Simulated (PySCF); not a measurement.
Compound: C₇H₁₆N₂.
SMILES with atom numbers: `[CH3:1][CH2:2][NH:3][N:4]1[CH2:5][CH2:6][CH2:7][CH2:8][CH2:9]1`

NICS = −σ at a ghost point: NICS(0) at the centroid of the ring atoms, NICS(1) 1 Å to either side along the normal of their mean plane, zz for the tensor component along that normal. Level: GIAO PBE0/pcSseg-1 (PySCF, non-relativistic, gas phase) on the GFN2-xTB geometry, one conformer.

Ring bond lengths (Å), with Mayer bond orders in brackets: N4–C5 1.454 (0.93), C5–C6 1.525 (1.04), C6–C7 1.525 (1.04), C7–C8 1.525 (1.04), C8–C9 1.525 (1.04), C9–N4 1.453 (0.93).

What do the NICS probes read (ppm)?

```csv
ring,type,NICS(0),"NICS(1), two faces","NICS(1)zz, two faces",rms pucker (Å),"centre to ring atoms, mean (Å)"
N4–C5–C6–C7–C8–C9,6-membered ring with N; formal bonds all single,-4.2,-2.9 / -2.9,2.2 / 2.4,0.24,1.44
```

What can be read from them?

- N4–C5–C6–C7–C8–C9: mean NICS(1)zz 2.3 ppm, near zero. C5, C6, C7, C8, C9 have four or more neighbours; no verdict on aromaticity is drawn.

What is the mean of the two in-plane components of NICS at the second NICS(1) probe listed for ring N4–C5–C6–C7–C8–C9, 1 Å off the ring?

The isotropic value is a third of the trace: (3 × -2.9 − (2.4))/2 = -5.5 ppm.

Cost: about 2.3 min of CPU time on one thread; the machine was shared, so the figure is rough. This is the whole shielding run at PBE0/pcSseg-1, SCF included.
